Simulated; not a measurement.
`[SiH3]C1CO1` + HI → `IC1CO1` + SiH₄  (substitution at a C–Si bond)

Program: an electronic-structure code. Geometries: PBE0-D4/def2-TZVP. ΔE: electronic, gas phase. CBS: MP2 limit from def2 TZ/QZ plus the TZ coupled-cluster correction, frozen cores. This one scheme is used for every species. Functionals use def2-TZVPP. Elements past krypton have def2 core potentials. For I outer-core shells are correlated without core-valence functions, which leaves a few kJ/mol of doubt a bond.

| level | ΔE (kcal/mol) |
| --- | --- |
| LDA (SPW92) | 7.0 |
| ωB97X-V | 7.7 |

(1) What does CCSD(T)/CBS give? (Best estimate.)

(2) What do rigid-rotor, harmonic-oscillator terms from PBE0-D4/def2-TZVP frequencies (298.15 K, 1 bar) make of the CCSD(T)/CBS value? (Estimate.)

Largest T1 diagnostic among the species: 0.012.

Results:

(1) The program gave: +6.9 kcal/mol. The listed levels differ from it by 0.1, 0.8 kcal/mol.

(2) The program gave: ΔZPE = +0.6 kcal/mol, ΔH = +7.3 kcal/mol, ΔS = -5 J/(mol·K), ΔG = +7.6 kcal/mol.

In def2-TZVPP, CCSD(T) changes the Hartree–Fock value by −1.5 kcal/mol (the triples alone add −0.7 kcal/mol) and MP2 changes it by −2.5 kcal/mol. From r2SCAN to r2SCAN0 (25 % exact exchange), in def2-TZVPP and without D4, ΔE moves by +1.1 kcal/mol.

CCSD(T)/CBS has its own doubt, a few kJ/mol and more with outer-core shells, so smaller differences from it don't rank the levels.

Wall times of runs on species here (2 to 10 atoms): PBE0-D4/def2-TZVPP single point (4 runs), 0.35 to 3.4 s each; wB97X-V/def2-TZVPP single point (4 runs), 0.9 to 9.5 s each; CCSD(T)/def2-TZVPP single point (4 runs), 0.8 s to 2.2 min each; PBE0-D4/def2-TZVP vibrational analysis (4 runs), 3.6 s to 2.2 min each. They ran on 2 to 4 threads of Arm Neoverse V1 (where recorded). Some hosts were shared with other jobs. The program was a development build.
